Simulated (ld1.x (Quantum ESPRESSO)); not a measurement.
Building the ultrasoft potential for Np (LDA (PZ), scalar-relativistic).

```
Element                 : neptunium
Generator               : ld1.x (Quantum ESPRESSO) 7.5
Type                    : ultrasoft
Functional              : LDA (PZ)
Relativity              : scalar-relativistic
Frozen core             : [Xe] 4f14 5d10
Valence charge          : 15
Reference configuration : 5f5 6s2 6p6 6d0 7s2 7p0
Partial waves           : 6s (bound): rcut 1.85, rcutus 1.95 bohr; 7s (bound): rcut 1.85, rcutus 1.95 bohr; 6p (bound): rcut 2.40, rcutus 2.85 bohr; 7p (bound, empty): rcut 2.40, rcutus 2.85 bohr; 6d (bound, empty): rcut 3.35, rcutus 4.20 bohr; 6d channel at 2.1 Ry: rcut 3.35, rcutus 4.20 bohr; 5f (bound): rcut 1.65, rcutus 2.05 bohr; 5f channel at 0.7 Ry: rcut 1.65, rcutus 2.05 bohr
Local potential         : all-electron potential smoothed inside 2.65 bohr (lloc = -1)
Core correction         : a·sin(br)/r model core inside 1.25 bohr
Augmentation charge     : built from norm-conserving waves at rcut, not smoothed further
```

What the tests gave:

```
Configuration tests                       : test run stopped at test 2 of 9 (negative rho)
Lowest eigenvalue of the overlap operator : -0.03 (p channel); it is negative, so in a basis up to 400 Ry S is not positive definite and the file is unfit for use
```

An occupied level of the Bessel-basis test differs from the generator's by 0.75 Ry, so cutoffs and ghosts were not judged. Its overlap operator is not positive definite in a basis up to 400 Ry (lowest eigenvalue p -0.03), so the file is unfit for use: the generalised eigenproblem breaks down once the basis is large enough, and its test numbers describe a broken file. The potential misses its own reference levels by up to 1.2 eV, so it is not fit for use.

Generation and tests took about 2.3 s on one core of a shared server CPU.
